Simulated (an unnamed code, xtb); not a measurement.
One start relaxed at several levels (xtb for GFN2-xTB, else the unnamed code in def2-TZVP with def2 ECPs; the unnamed code runs unrestricted): W(O)2(OH), reference geometry (rough xTB geometry).

```xyz
5

W      0.4155     0.3430    -0.1081
O      0.5853     1.0959    -1.6170
O      1.6098     0.7462     1.0259
O     -0.9368    -0.7888     0.2611
H     -1.6738    -1.3963     0.4381
```
Charge 0, spin multiplicity 2.

Bonds are judged by distance (1.2 times the sum of covalent radii, 1.32 for bridging hydrogen, 1.5 where pieces are held stiffly; atoms across a flat four-ring of two O, N, S or halogen bridges, and doubly bridged s-block atoms, are not joined).

The multiplicity alone is fixed; the levels may sit in different spatial states.

| level | first stationary point | lowering from it (kcal/mol) | final structure | point group | O–W bonds (Å) | O–H bonds (Å) | lowest mode (cm⁻¹) | rough cost (core-s, shared machine) |
|---|---|---|---|---|---|---|---|---|
| GFN2-xTB | minimum | 0.0 | same bonds, trigonal planar | C2v | 1.695 to 1.802 | 0.968 | 84 | - |
| PBE | minimum | 0.0 | same bonds, pyramidal, angles summing to 347° | C1 | 1.724 to 1.899 | 0.971 | 132 | 200 |
| PBE0 | minimum | 0.0 | same bonds, pyramidal, angles summing to 350° | C1 | 1.705 to 1.881 | 0.959 | 118 | 300 |

Spin–orbit coupling is left out, which matters for heavy atoms. The multiplicity was held at 2; other spin states were not compared, and one may lie lower.
GFN2-xTB: This xTB method has no spin polarisation; the multiplicity only sets the occupations.
PBE, PBE0: At the end point <S²> = 0.76.
